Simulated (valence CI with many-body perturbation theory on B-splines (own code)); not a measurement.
## Energy levels of Bh LVIII

Computed by configuration interaction combined with many-body perturbation theory (CI+MBPT): four valence electrons over a frozen Dirac-Fock core [Kr] 4d10, a basis of 7 s, 7 p, 7 d, 7 f, 4 g, 2 h functions for each j, with the one-electron correlation potential Σ1, the two-electron term Σ2, the three-electron term Σ3, Breit, model QED; selected CI, second order for the rest, scaled by the run's own slope (own B-spline code, finite nucleus).

No measured spectrum was set against this ion. As an estimate, large intervals hold to a few tenths of a per cent, small ones and those within an open d or f shell to about a per cent. The list stops below the first excitations out of the core. The start configuration was taken from a lighter ion of the sequence.

Levels 1 to 45 of 107, with energies above the lowest level, (4f5/2^4) J=4. "Leading %" is the weight of the configuration and term that name the level; weights of strongly mixed levels are sums over their largest components and can fall short. In the jj column 3d3/2^4 stands for four electrons in 3d with j = 3/2. Lifetimes count E1, E2, E3, M1 and M2 decay at the calculated energies, and are blank where another channel may lead or the interval is too uncertain; long ones can be off by a factor of two.

```
No.  Configuration  Term   J  E (eV)  Leading %  Second component               Leading jj  Lifetime
  1            4f⁴    ³H   4   0.000         40       35 % 4f⁴ ⁵I           4f5/2^4 (97 %)          
  2            4f⁴    ³F   2   6.861         39       17 % 4f⁴ ³D           4f5/2^4 (99 %)    24.5 s
  3            4f⁴    ³P   0  22.096         60       26 % 4f⁴ ⁵D           4f5/2^4 (98 %)    104 ms
  4            4f⁴    ⁵I   5  29.557         65       28 % 4f⁴ ³H     4f5/2^3 4f7/2 (98 %)   2.16 μs
  5            4f⁴    ⁵I   4  33.431         37       19 % 4f⁴ ³F     4f5/2^3 4f7/2 (96 %)   2.78 μs
  6            4f⁴    ⁵F   1  35.212         57       36 % 4f⁴ ³D     4f5/2^3 4f7/2 (99 %)   4.48 μs
  7            4f⁴    ³K   6  35.880         43       24 % 4f⁴ ⁵I     4f5/2^3 4f7/2 (95 %)    431 μs
  8            4f⁴    ³L   7  36.757         38       33 % 4f⁴ ³K     4f5/2^3 4f7/2 (97 %)    221 ms
  9            4f⁴    ³G   3  37.091         47       21 % 4f⁴ ⁵F     4f5/2^3 4f7/2 (99 %)   6.77 μs
 10            4f⁴    ³M   8  37.343         35       27 % 4f⁴ ¹L     4f5/2^3 4f7/2 (98 %)    1.32 s
 11            4f⁴    ⁵G   2  37.586         38       17 % 4f⁴ ³D     4f5/2^3 4f7/2 (99 %)   4.97 μs
 12            4f⁴    ⁵G   3  38.537         36       34 % 4f⁴ ³F     4f5/2^3 4f7/2 (99 %)   2.13 μs
 13            4f⁴    ³P   2  40.297         30       20 % 4f⁴ ¹D     4f5/2^3 4f7/2 (97 %)   13.8 μs
 14            4f⁴    ³I   5  42.908         24       23 % 4f⁴ ¹H     4f5/2^3 4f7/2 (97 %)   29.1 μs
 15            4f⁴    ³F   4  47.075         29       26 % 4f⁴ ¹G     4f5/2^3 4f7/2 (97 %)   44.0 μs
 16            4f⁴    ⁵D   1  50.347         57       43 % 4f⁴ ³P     4f5/2^3 4f7/2 (98 %)   3.18 μs
 17            4f⁴    ³G   4  53.696         22       20 % 4f⁴ ³H     4f5/2^3 4f7/2 (90 %)   28.0 μs
 18            4f⁴    ³H   6  53.881         30       24 % 4f⁴ ¹I     4f5/2^3 4f7/2 (96 %)    247 μs
 19            4f⁴    ³H   5  57.636         25       25 % 4f⁴ ³G     4f5/2^3 4f7/2 (88 %)   34.6 μs
 20            4f⁴    ³F   3  57.770         27       19 % 4f⁴ ⁵D     4f5/2^3 4f7/2 (91 %)   64.8 μs
 21            4f⁴    ⁵D   2  57.909         31       17 % 4f⁴ ³P     4f5/2^3 4f7/2 (89 %)   24.3 μs
 22            4f⁴    ⁵I   6  62.834         62       23 % 4f⁴ ³K   4f5/2^2 4f7/2^2 (97 %)   1.19 μs
 23            4f⁴    ⁵I   7  66.426         46       32 % 4f⁴ ³L   4f5/2^2 4f7/2^2 (95 %)   2.26 μs
 24            4f⁴    ³M   8  67.908         39       33 % 4f⁴ ³K   4f5/2^2 4f7/2^2 (97 %)   2.50 μs
 25            4f⁴    ³H   4  68.814         25       21 % 4f⁴ ⁵F   4f5/2^2 4f7/2^2 (98 %)   1.19 μs
 26            4f⁴    ⁵I   5  69.069         20       20 % 4f⁴ ³G   4f5/2^2 4f7/2^2 (96 %)   1.57 μs
 27            4f⁴    ⁵F   2  69.953         60       32 % 4f⁴ ¹D   4f5/2^2 4f7/2^2 (99 %)   1.46 μs
 28            4f⁴    ³G   3  70.446         43       27 % 4f⁴ ⁵F   4f5/2^2 4f7/2^2 (99 %)   1.58 μs
 29            4f⁴    ³P   1  71.812         62       26 % 4f⁴ ⁵F   4f5/2^2 4f7/2^2 (99 %)   2.21 μs
 30            4f⁴    ⁵S   2  72.156         43       21 % 4f⁴ ¹D   4f5/2^2 4f7/2^2 (96 %)   1.77 μs
 31            4f⁴    ³M   9  72.296         73       27 % 4f⁴ ³L  4f5/2^2 4f7/2^2 (100 %)   3.47 μs
 32            4f⁴    ³L   8  73.009         59       35 % 4f⁴ ¹L   4f5/2^2 4f7/2^2 (99 %)   7.09 μs
 33            4f⁴    ³F   4  73.529         42       20 % 4f⁴ ⁵F   4f5/2^2 4f7/2^2 (98 %)   2.44 μs
 34            4f⁴    ³P   0  74.552         90       10 % 4f⁴ ⁵D   4f5/2^2 4f7/2^2 (99 %)   6.05 μs
 35            4f⁴    ³H   5  74.813         36       27 % 4f⁴ ³I   4f5/2^2 4f7/2^2 (96 %)          
 36            4f⁴    ³I   6  74.820         44       32 % 4f⁴ ³H   4f5/2^2 4f7/2^2 (98 %)   3.96 μs
 37            4f⁴    ³F   2  75.023         38       29 % 4f⁴ ⁵G   4f5/2^2 4f7/2^2 (98 %)   1.59 μs
 38            4f⁴    ⁵G   4  75.548         36       17 % 4f⁴ ¹G   4f5/2^2 4f7/2^2 (91 %)   1.59 μs
 39            4f⁴    ³D   3  76.198         37       36 % 4f⁴ ³F   4f5/2^2 4f7/2^2 (95 %)   3.46 μs
 40            4f⁴    ³I   7  76.268         36       31 % 4f⁴ ¹K   4f5/2^2 4f7/2^2 (98 %)          
 41            4f⁴    ¹I   6  77.258         33       28 % 4f⁴ ³H   4f5/2^2 4f7/2^2 (95 %)   4.88 μs
 42            4f⁴    ¹N  10  78.739         58       42 % 4f⁴ ³M   4f5/2^2 4f7/2^2 (98 %)    939 μs
 43            4f⁴    ³H   4  80.269         40       29 % 4f⁴ ³F   4f5/2^2 4f7/2^2 (99 %)   2.68 μs
 44            4f⁴    ³H   5  80.975         28       24 % 4f⁴ ³I   4f5/2^2 4f7/2^2 (92 %)          
 45            4f⁴    ³K   6  81.381         41       28 % 4f⁴ ⁵G   4f5/2^2 4f7/2^2 (96 %)   3.11 μs
```

Where two levels of one J and parity lie close, their mixing, g and order are uncertain.

The ionisation energy to 4f³ ⁴I°9/2 of the next ion comes out as 3467.7 eV. All 107 levels together are meant to be complete up to 313.825 eV.

Cost: the calculation behind this took 2.2 min of wall time on one thread of Intel Xeon at 2.3 GHz. The host was shared with other jobs, which can slow a run.
